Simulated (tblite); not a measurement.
C5H6BCl3.
Geometry (GFN2-xTB, Å), atoms numbered from 1 in this order:
```
atom  x, y, z in Å
C1    -1.934    0.884    0.421
B2    -1.974   -0.647    0.109
C3    -0.671   -1.487   -0.231
C4     0.562   -0.748   -0.238
C5     1.570   -0.092   -0.232
C6     2.768    0.682   -0.211
Cl7    3.599    0.613   -1.794
Cl8    2.402    2.398    0.154
Cl9    3.892    0.073    1.042
H10   -0.958    1.345    0.292
H11   -2.247    1.057    1.451
H12   -2.652    1.431   -0.188
H13   -2.992   -1.229    0.125
H14   -0.797   -1.964   -1.209
H15   -0.575   -2.308    0.487
```

Computed values, GFN2-xTB/tblite, gas phase, harmonic and unscaled. Against measured fundamentals such values can be off by several per cent, at times by over 20. Modes of hydrogen on boron can be 10 to 20 % off. One conformer, not necessarily the lowest. The optimisation stopped once no atom felt more than 0.01 eV/Å.

Lowest wavenumbers of the output (negative numbers stand for imaginary wavenumbers):
```
mode    cm-1
  1     -54.3
  2       6.6
  3      52.4
  4      60.8
  5      89.9
  6     105.0
  7     213.5
  8     220.7
```

**Question.** Is this structure a minimum?

**Answer.** Not by this Hessian. 1 mode is imaginary beyond 20i (54i cm⁻¹), so at this level the point lies at or near a first-order saddle. The curvature is small, so loose convergence or finite differences may be the whole cause.

**Question.** Which atoms move in the imaginary mode?

**Answer.** 54i: H11 (methyl hydrogen) 38 %, H12 (methyl hydrogen) 32 %, H10 (methyl hydrogen) 27 %. These are shares of the mass-weighted motion.

**Question.** What is the remedy?

**Answer.** Step along that mode in both directions, optimise again with tighter thresholds and repeat the frequencies. The zero-point energy of this point (58.0 kcal/mol) counts the 38 real modes alone, and thermal corrections from it aren't those of a minimum.

Timing: the GFN2-xTB harmonic vibrations run behind this (15 atoms in its input) took 1.2 s of wall time on one thread of Arm Neoverse N1, with a peak memory of 0.18 GiB. The host was shared, so the time is rough.
